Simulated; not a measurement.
Correlation energies from several functionals, in hartree. Species: B2+ [He] 2s1; Ge4+ [Ar] 3d10; Cu [Ar] 3d10 4s1; Am+ [Rn] 5f7 7s1; S4+ [Ne] 3s2. Method: non-relativistic Kohn-Sham, exchange-only LDA, spin-polarised, spherical densities, point nucleus; computed with a radial shooting solver on a logarithmic mesh with Libxc functionals. Every spin shell is full or empty, so the densities are truly spherical. Functionals are evaluated on that one density, not self-consistently.

[
 {"functional": "PW92", "B2+": "-0.18891", "Ge4+": "-2.6702", "Cu": "-2.5403", "Am+": "-9.9768", "S4+": "-1.0291"},
 {"functional": "Wigner", "B2+": "-0.11094", "Ge4+": "-1.5129", "Cu": "-1.5117", "Am+": "-4.9840", "S4+": "-0.63337"},
 {"functional": "Chachiyo", "B2+": "-0.18537", "Ge4+": "-2.6325", "Cu": "-2.5002", "Am+": "-9.8662", "S4+": "-1.0121"},
 {"functional": "PBE", "B2+": "-0.055221", "Ge4+": "-1.4068", "Cu": "-1.3379", "Am+": "-5.9463", "S4+": "-0.44731"},
 {"functional": "PBEsol", "B2+": "-0.070958", "Ge4+": "-1.6066", "Cu": "-1.5359", "Am+": "-6.6358", "S4+": "-0.53227"},
 {"functional": "LYP", "B2+": "-0.066951", "Ge4+": "-1.4038", "Cu": "-1.3673", "Am+": "-5.1303", "S4+": "-0.52068"},
 {"functional": "P86", "B2+": "-0.057407", "Ge4+": "-1.5943", "Cu": "-1.5213", "Am+": "-6.6677", "S4+": "-0.51808"},
 {"functional": "PW91", "B2+": "-0.064943", "Ge4+": "-1.5309", "Cu": "-1.4530", "Am+": "-6.3696", "S4+": "-0.50050"},
 {"functional": "AM05", "B2+": "-0.16524", "Ge4+": "-2.4663", "Cu": "-2.3370", "Am+": "-9.4362", "S4+": "-0.92743"},
 {"functional": "revTPSS", "B2+": "-0.056177", "Ge4+": "-1.4280", "Cu": "-1.3633", "Am+": "-5.9871", "S4+": "-0.46349"},
 {"functional": "r2SCAN", "B2+": "-0.052909", "Ge4+": "-1.4090", "Cu": "-1.3705", "Am+": "-6.0237", "S4+": "-0.45919"},
 {"functional": "Tao-Mo", "B2+": "-0.038227", "Ge4+": "-1.3443", "Cu": "-1.2743", "Am+": "-5.8310", "S4+": "-0.40804"}
]

Timing: 5 timed runs behind this needed 0.11 to 0.47 s of wall time each (median 0.21 s), on one thread (processor not recorded).
